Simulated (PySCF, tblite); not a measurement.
Isomers of C7H10FNSi. All values are computed: GFN2-xTB (tblite) harmonic vibrations without scaling, gas phase. The method is semi-empirical: single wavenumbers can be off by several per cent or more. Modes of hydrogen on silicon can be 10 to 20 % off. One conformer each.

Electronic energies: PBE0/pcSseg-1 single points on the GFN2-xTB geometries (PySCF, gas phase).

```
                            SMILES  electronic energy, lowest = 0 (kcal/mol)
C[C@@H]1C[C@H](C#N)/C(=C/F)[SiH2]1                                       0.0
         C#CC[C@@](F)(CC#N)[SiH2]C                                      34.1
 C/C=C1\[SiH2][C@@H](CC#N)[C@@H]1F                                      14.2
```

**Question.** How do GFN2-xTB zero-point energies change the relative energies?

**Answer.** 
```tsv
SMILES	ZPE (kcal/mol)	of it from modes above 1550 cm⁻¹	electronic (kcal/mol)	with ZPE, lowest = 0 (kcal/mol)	lowest mode (cm⁻¹)	rings
C[C@@H]1C[C@H](C#N)/C(=C/F)[SiH2]1	93.9	46.5	0.0	0.0	42	1
C/C=C1\[SiH2][C@@H](CC#N)[C@@H]1F	92.7	46.5	14.2	13.0	34	1
C#CC[C@@](F)(CC#N)[SiH2]C	90.5	48.0	34.1	30.7	27	0
```

The zero-point energies span 3.4 kcal/mol, from `C#CC[C@@](F)(CC#N)[SiH2]C` to `C[C@@H]1C[C@H](C#N)/C(=C/F)[SiH2]1`. The order is unchanged.

**Question.** And how do the electronic energies of GFN2-xTB itself compare?

**Answer.** `C[C@@H]1C[C@H](C#N)/C(=C/F)[SiH2]1` 0.0; `C/C=C1\[SiH2][C@@H](CC#N)[C@@H]1F` 12.7; `C#CC[C@@](F)(CC#N)[SiH2]C` 34.5 kcal/mol, lowest = 0. Against the energies above, taken from the same isomer `C[C@@H]1C[C@H](C#N)/C(=C/F)[SiH2]1`, the largest difference is 1.5 kcal/mol.

**Question.** What do entropy and thermal enthalpy add at 298.15 K and 1 bar (rigid rotor, harmonic oscillator, one conformer each)?

**Answer.** 
| SMILES | point group | symmetry number | S (cal/(mol K)) | H − H(0) (kcal/mol) | ZPE + H − H(0) − TS (kcal/mol) |
| --- | --- | --- | --- | --- | --- |
| C[C@@H]1C[C@H](C#N)/C(=C/F)[SiH2]1 | C1 | 1 | 103.6 | 7.62 | 70.6 |
| C/C=C1\[SiH2][C@@H](CC#N)[C@@H]1F | C1 | 1 | 107.7 | 7.97 | 68.6 |
| C#CC[C@@](F)(CC#N)[SiH2]C | C1 | 1 | 114.0 | 8.79 | 65.3 |

Wall time of the runs with 20 atoms in the input: PBE0/pcSseg-1 NMR shielding in PySCF (3 runs), 56 to 92 s each. They ran on one thread of various Arm Neoverse processors. The times give a sense of scale. The hosts were shared with other jobs.
